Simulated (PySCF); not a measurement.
Spectra and structures to be paired. Computed with TDDFT PBE0/def2-SVPD, vertical, gas phase, core orbitals frozen in the response in PySCF. Geometries: GFN2-xTB; one conformer of each isolated species. Triplets are in the Tamm–Dancoff approximation.

A. `Cc1cn([SiH2]S)cn1`
B. `CCN1N=CC=N1`
C. `[H]/N=C(/C#N)CCS[SiH3]`
D. `CCC1=NNN=C1`
E. `C=CO[SiH2]SC=C`

Lowest singlet levels (six at most, fewer where fewer were computed) with oscillator strengths:

1. 291 nm (f 0.002); 275 nm (f 0.001); 222 nm (f 0.010); 208 nm (f 0.002); 206 nm (f 0.002); 197 nm (f 0.001); T1 3.70 eV
2. 228 nm (f 0.003); 218 nm (f 0.050); 210 nm (f 0.009); 203 nm (f 0.002); 202 nm (f 0.061); 201 nm (f 0.015); T1 4.25 eV
3. 194 nm (f 0.000); 187 nm (f 0.111); 172 nm (f 0.010); 168 nm (f 0.031); 163 nm (f 0.010); 160 nm (f 0.043); T1 4.91 eV
4. 194 nm (f 0.000); 188 nm (f 0.205); 168 nm (f 0.011); 165 nm (f 0.019); 165 nm (f 0.019); 156 nm (f 0.031); T1 4.99 eV
5. 245 nm (f 0.000); 215 nm (f 0.234); 209 nm (f 0.014); 207 nm (f 0.006); 198 nm (f 0.013); 198 nm (f 0.002); T1 3.91 eV

**Question.** Match each spectrum to its molecule.

**Answer.** 1 = C, 2 = A, 3 = D, 4 = B, 5 = E.
- A: S1 at 5.44 eV, HOMO→LUMO (96%); Löwdin shares by element: HOMO carbon 70% or more, nitrogen 10% or more (atoms not listed hold the other 20%); LUMO sulfur 30%, silicon 29%, hydrogen 23% or more (atoms not listed hold the other 18%); HOMO -6.68 and LUMO -0.30 eV.
- B: S1 at 6.39 eV, HOMO-2→LUMO (84%), HOMO-1→LUMO (15%); Löwdin shares by element: HOMO carbon 48% or more, nitrogen 30% or more (atoms not listed hold the other 21%); LUMO nitrogen 68%, carbon 10% or more (atoms not listed hold the other 22%); HOMO -7.60 and LUMO -0.09 eV; point group Cs, 1 of its 6 listed states under f = 0.0005.
- C: S1 at 4.25 eV, HOMO→LUMO (99%); Löwdin shares by element: HOMO sulfur 71%, carbon 10% or more, silicon 9%; LUMO nitrogen 49%, carbon 38% or more; HOMO -7.22 and LUMO -2.14 eV.
- D: S1 at 6.40 eV, HOMO-2→LUMO (96%); Löwdin shares by element: HOMO carbon 44% or more, nitrogen 34% or more (atoms not listed hold the other 22%); LUMO nitrogen 71%, carbon 11% or more (atoms not listed hold the other 18%); HOMO -7.63 and LUMO -0.11 eV.
- E: S1 at 5.06 eV, HOMO→LUMO (97%); Löwdin shares by element: HOMO sulfur 46%, carbon 39% or more, silicon 5%; LUMO sulfur 29%, silicon 27%, hydrogen 15% or more (atoms not listed hold the other 28%); HOMO -6.65 and LUMO -0.20 eV.
B and D have S1 within 0.01 eV of each other; their strongest listed levels stand at 6.60 eV (f 0.205) and 6.63 eV (f 0.111).

Cost: 5 timed runs behind this (TDDFT PBE0/def2-SVPD; inputs of 14 to 16 atoms) took 18 to 72 s of wall time each (median 67 s), on one thread of various Arm Neoverse processors (where recorded). Some hosts were shared with other jobs.
